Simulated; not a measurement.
**MP2, SCS-MP2 and SOS-MP2 from spin components**

System: C2H6ClSi, charge +1, singlet, at a GFN2-xTB geometry (a state made from the parent by changing its charge). Level: MP2/def2-SVP. Sums are taken with unrounded values, so a last digit can differ.

Input for the program:
Input:
```yaml
crystal:
  periodic: [false, false, false]
  atoms:
    - {symbol: C, position_ang: [-1.44691649, -1.38485072, 0.44240738]}
    - {symbol: Si, position_ang: [0.04137962, -0.28869987, 0.10930196]}
    - {symbol: C, position_ang: [1.77817706, -0.92630856, 0.43259904]}
    - {symbol: Cl, position_ang: [-0.21902998, 1.52814197, -0.57855555]}
    - {symbol: H, position_ang: [-1.38433811, -1.87347015, 1.41570989]}
    - {symbol: H, position_ang: [-1.52919804, -2.18252101, -0.29754036]}
    - {symbol: H, position_ang: [-2.38007361, -0.81884293, 0.41370956]}
    - {symbol: H, position_ang: [2.53630916, -0.27119096, -0.00102202]}
    - {symbol: H, position_ang: [1.98501940, -0.99768171, 1.50156720]}
    - {symbol: H, position_ang: [1.92891287, -1.92595283, 0.02275415]}
basis:
  gaussian:
    orbitals: def2-SVP
total_charge: 1
magnetization: {spin_polarized: false}
correlation: {method: mp2}
```

It gave an SCF energy of -827.162547 Eh, a same-spin correlation energy of -0.115733 Eh and an opposite-spin one of -0.383776 Eh.

Q: Work out the MP2, SCS-MP2 (6/5 and 1/3) and SOS-MP2 (1.3 and 0) correlation and total energies.

A: MP2: -0.383776 + (-0.115733) = -0.499509 Eh, total -827.662057 Eh, as the program printed. SCS-MP2: 1.2 × (-0.383776) + (-0.115733)/3 = -0.499109 Eh, total -827.661656 Eh. SOS-MP2: 1.3 × (-0.383776) = -0.498909 Eh, total -827.661456 Eh. Opposite spins carry 77 % of the MP2 correlation; same-spin pairs are already kept apart by exchange.
